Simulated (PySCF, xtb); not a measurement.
# Isomers of CH5SSi2+ in order of energy

5 gas-phase structures of CH5SSi2+, found in a search over its isomers (lower ones may exist). Each was relaxed with GFN2-xTB; where two conformers were screened, the lower at r2SCAN-D4/def2-SVP is listed:

A. `C[Si]([SiH2+])=S`, a singlet
B. a singlet given by its coordinates
C. `[SiH2+]C[SiH]=S`, a singlet
D. a singlet given by its coordinates
E. `C[SiH+][SiH]=S`, a singlet

D (Å):

```
atom    x (Å)    y (Å)    z (Å)
   C  -1.1109  -1.4871   0.7563
   S  -0.4044  -1.7989  -2.0924
  Si   0.4231  -2.0687  -0.2113
  Si  -2.2289  -1.1048  -0.7963
   H  -0.9259  -0.6199   1.3920
   H  -1.5237  -2.2483   1.4194
   H   1.7209  -2.5363   0.2156
   H  -3.2907  -2.0605  -1.0714
   H  -2.4208   0.3013  -1.1164
```

Close contacts (Å): C1–Si3 1.90, C1–Si4 1.95, S2–Si3 2.07, S2–Si4 2.34, C1–H5 1.09, C1–H6 1.09, Si3–H7 1.44, Si4–H8 1.45, Si4–H9 1.45.

B (Å):

```json
{"atom": "C", "x (Å)": "0.1594", "y (Å)": "-1.8733", "z (Å)": "0.3367"}
{"atom": "S", "x (Å)": "-4.9829", "y (Å)": "-1.9117", "z (Å)": "0.5687"}
{"atom": "Si", "x (Å)": "-0.9967", "y (Å)": "-1.0246", "z (Å)": "-0.9075"}
{"atom": "Si", "x (Å)": "-3.1825", "y (Å)": "-1.4949", "z (Å)": "-0.1166"}
{"atom": "H", "x (Å)": "0.0085", "y (Å)": "-2.9506", "z (Å)": "0.3797"}
{"atom": "H", "x (Å)": "0.0481", "y (Å)": "-1.4796", "z (Å)": "1.3457"}
{"atom": "H", "x (Å)": "1.1942", "y (Å)": "-1.7073", "z (Å)": "0.0421"}
{"atom": "H", "x (Å)": "-1.0148", "y (Å)": "-1.6209", "z (Å)": "-2.2539"}
{"atom": "H", "x (Å)": "-0.9618", "y (Å)": "0.4480", "z (Å)": "-0.8912"}
```

Close contacts (Å): C1–Si3 1.90, S2–Si4 1.97, Si3–Si4 2.37, C1–H5 1.09, C1–H6 1.09, C1–H7 1.09, Si3–H8 1.47, Si3–H9 1.47.

Task: Make a reasoned guess at their ranking by r2SCAN-D4/def2-SVP single-point energy.

Result: Calculated order at r2SCAN-D4/def2-SVP: D (0.0), B (17.4), E (36.9), A (39.3), C (40.8) kcal/mol.

Energies above the lowest of each column, in kcal/mol; the last columns are at B3LYP-D3(BJ)/def2-SVP geometries and were run for some of them only (a dash: not run or not comparable):

```csv
structure,GFN2-xTB,HF/STO-3G,r2SCAN-D4/def2-SVP,B3LYP-D3(BJ)/def2-SVP,CCSD(T)/def2-SVP + ΔMP2/def2-TZVPP
D,0.0,0.0,0.0,0.0,0.0
B,1.8,21.2,17.4,17.4,20.7
E,8.9,54.9,36.9,–,–
A,15.4,60.0,39.3,–,–
C,12.5,70.8,40.8,–,–
```

Every level run on D puts it lowest or level with the lowest. Some further structures that were screened fall inside this span and aren't listed. Flexible structures stand in one conformer each, not always the lowest. Frequencies (GFN2-xTB) were run for B, D alone. The ΔMP2 step shifts differences by up to 6.4 kcal/mol, which makes them less sure. Large T1 diagnostics make some coupled-cluster values less sure. ΔMP2 is the change of the MP2 energy from the smaller to the larger basis.

Over these structures GFN2-xTB departs from r2SCAN-D4/def2-SVP by 9.1 kcal/mol on average once a common shift is removed. The r2SCAN-D4/def2-SVP energy: about 12 s on a shared host (PySCF 2.14.0).

Hardware used for the timed runs behind this: 2 threads of Arm Neoverse V1. The machines were shared with other jobs.
